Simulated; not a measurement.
Mc, configuration [Rn] 5f14 6d8 7s2 7p5 (a chosen configuration; the ground configuration is not known).

Method: scalar-relativistic Kohn-Sham, PW91, spin-unpolarised, spherical densities, finite nucleus; Fermi nuclear charge, rms radius 6.1 fm (estimated from 0.836 A^(1/3) + 0.57 fm); computed with a radial shooting solver on a logarithmic mesh with Libxc functionals.

Energy parts (eV):
total: -1372223.21
kinetic: 1862174.96
electron-nucleus: -3696876.52
Hartree: 482102.83
exchange-correlation: -19624.48

Orbitals (lengths in bohr, moments of r in powers of bohr; r(max) is where P^2 peaks):
orbital,occ.,eigenvalue (eV),<r>,r(max),<r^2>
1s,2,-206875.3,0.009300,0.004877,0.0001275
2s,2,-42707.01,0.03910,0.03246,0.001846
2p,6,-31431.90,0.04012,0.03070,0.001988
3s,2,-11534.09,0.1025,0.09458,0.01210
3p,6,-8538.335,0.1131,0.1042,0.01490
3d,10,-6822.065,0.1048,0.08664,0.01282
4s,2,-3351.155,0.2186,0.2100,0.05397
4p,6,-2383.207,0.2478,0.2376,0.06975
4d,10,-1731.172,0.2562,0.2407,0.07538
4f,14,-1139.791,0.2425,0.2023,0.06764
5s,2,-903.7266,0.4292,0.4170,0.2060
5p,6,-579.2496,0.5003,0.4818,0.2808
5d,10,-339.1757,0.5621,0.5289,0.3574
6s,2,-185.5466,0.8596,0.8163,0.8218
5f,14,-121.2403,0.6546,0.5766,0.4953
6p,6,-94.2210,1.068,0.9911,1.273
6d,8,-28.3561,1.417,1.234,2.280
7s,2,-22.6560,1.963,1.759,4.312
7p,5,-6.0949,2.936,2.460,9.844

The highest occupied level is 7p at -6.095 eV. The density falls to 0.001 e/bohr^3 at r = 4.93 bohr. Summed over all electrons, <r^2> = 100.5 bohr^2, which gives a Langevin (diamagnetic) susceptibility term of -79.6 x 10^-6 cm^3/mol. The electron density at the nucleus is 5.385e+07 e/bohr^3 (large components only).

Timing: the calculation behind this took 0.19 s (wall time) on one thread (processor not recorded).
